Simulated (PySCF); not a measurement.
# Identify the compound

The spectra below were simulated for a compound C₅H₉FO₂Si₂.

1H NMR (300 MHz, computed): δ 5.54 (m, 1H), 4.81 (m, 1H), 4.78 (m, 1H), 2.20 (s, 3H), 2.09 (s, 3H).

13C{1H} NMR (computed): δ 183.8 (C), 180.0 (C), 157.2 (C), 23.4 (CH3), 15.8 (CH3).

Non-relativistic, a single conformation, no solvent model, fast rotation and ring inversion assumed for equivalent nuclei. NMR shieldings at PBE0/pcSseg-1/GIAO; geometry from GFN2-xTB; PySCF 2.14.

Shifts are taken against calculated references (same method and geometry level): TMS for 1H (31.72 ppm), 13C (186.93 ppm).

Which candidate is it?
A. C[SiH2][C@H](F)C#C[SiH2]OC=O
B. COC(=O)[C@@H]([SiH3])C#C[SiH2]F
C. CC(=O)O[Si@H]1[SiH2]C(F)=C1C

## Answers

C. 

1. Rings plus π bonds: 3 (1 ring in the answer).
2. 5 carbon signals for 5 carbons: no two carbons are equivalent.
3. Carbon types of the structure: 3 × C, 2 × CH3, leaving 3 H on heteroatoms.
4. δC 183.8, 157.2: fully substituted alkene carbon.
5. δC 180.0: carbonyl carbon.
6. δC 23.4: methyl carbon α to a carbonyl; α to the electron-withdrawing carbonyl group.
7. δC 15.8: allylic methyl carbon; aliphatic region, no heteroatom directly attached.
8. δH 2.09: hydrogen on an allylic methyl carbon; allylic position.

The others: C[SiH2][C@H](F)C#C[SiH2]OC=O would give 7 signals for carbon-bound and other non-exchanging H, not 5; COC(=O)[C@@H]([SiH3])C#C[SiH2]F has carbons computed at 178.2, 111.4, 88.9, 54.5, 26.2, with a different DEPT pattern.

Splittings by 19F in the carbon and heteronuclear signals aren't shown, as no couplings were computed. Shifts are as computed. Against solution values, carbons near 30 ppm lie about +3 ppm off and those near 130 ppm about +5 ppm. Of 1309 compounds with measured shifts, 239 miss one by over three times the rms of a fit or turn the order of signals round; such compounds aren't used in these exercises. No couplings were computed; multiplicities are counted from neighbouring protons, with m where these are inequivalent, close in shift, in a saturated or five-membered ring or joined by F or P, and br s for small geminal =CH2 splittings.

Timing: 3 timed runs behind this (PBE0/pcSseg-1 NMR shielding; inputs of 19 atoms) took 59 s to 1.9 min of wall time each, on one thread of Arm Neoverse N1 or Arm Neoverse V1. The hosts were shared with other jobs.
